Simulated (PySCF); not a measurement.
# A series of derivatives of C1[CH2][GeH2][CH2]1

Parent skeleton `[CH2:1]1[CH2:2][GeH2:3][CH2:4]1`; one hydrogen on atom 3 is replaced by X. Hydrogens on one atom are averaged.

All values are calculated (PySCF 2.14.0 with density-fitted response routines): structure optimised with PBE0-D3(BJ)/def2-SVP, shieldings: GIAO PBE0/pcSseg-1. A single conformation, in vacuum, non-relativistic, one averaged value for each set of equivalent atoms.

Chemical shifts δ = σref − σ; $^{13}$C (σref 184.41), $^{1}$H (σref 31.27) against TMS; GeMe4 for $^{73}$Ge (σref 1330.28), all at this level.

Parent (X = H): C1 27.0, C2/C4 17.7, Ge3 -104.6, H(C1) 2.26, H(C2)/H(C4) 1.56, H(Ge3) 4.85 ppm. Effects are Δδ = δ(X) − δ(H), positive for deshielding.

Known members:
```json
{"X": "CH2SiH3", "C1": "-2.6", "C2/C4": "+4.1", "Ge3": "+90.0", "H(C1)": "-0.12", "H(C2)/H(C4)": "-0.05", "H(Ge3)": "+0.09"}
{"X": "CH3", "C1": "-1.6", "C2/C4": "+1.7", "Ge3": "+85.6", "H(C1)": "-0.06", "H(C2)/H(C4)": "-0.12", "H(Ge3)": "+0.28"}
```

Four more derivatives gave (Δδ, ppm):
```tsv
compound	C1	C2/C4	Ge3	H(C1)	H(C2)/H(C4)	H(Ge3)
1	-0.6	+3.0	+30.2	+0.29	+0.12	+0.66
2	+0.7	-2.4	-39.8	+0.13	-0.04	-0.19
3	-2.4	+3.4	+85.2	-0.14	+0.03	+0.10
4	-3.2	+6.8	+61.9	-0.06	+0.29	+0.60
```

Task: Their substituents are 2-thienyl, BF2, COOH, vinyl. Which is which?

Result: 1: X = COOH (O=[C](O)[GeH]1[CH2]C[CH2]1); 2: X = BF2 (F[B](F)[GeH]1[CH2]C[CH2]1); 3: X = vinyl (C=[CH][GeH]1[CH2]C[CH2]1); 4: X = 2-thienyl (c1cs[c]([GeH]2[CH2]C[CH2]2)c1).

Time and hardware: 7 timed runs behind this (PBE0/pcSseg-1 NMR shielding; inputs of 12 to 19 atoms) took 14 s to 2.4 min of wall time each (median 26 s), on one thread of various Arm Neoverse and Intel Xeon processors. The hosts were shared with other jobs.
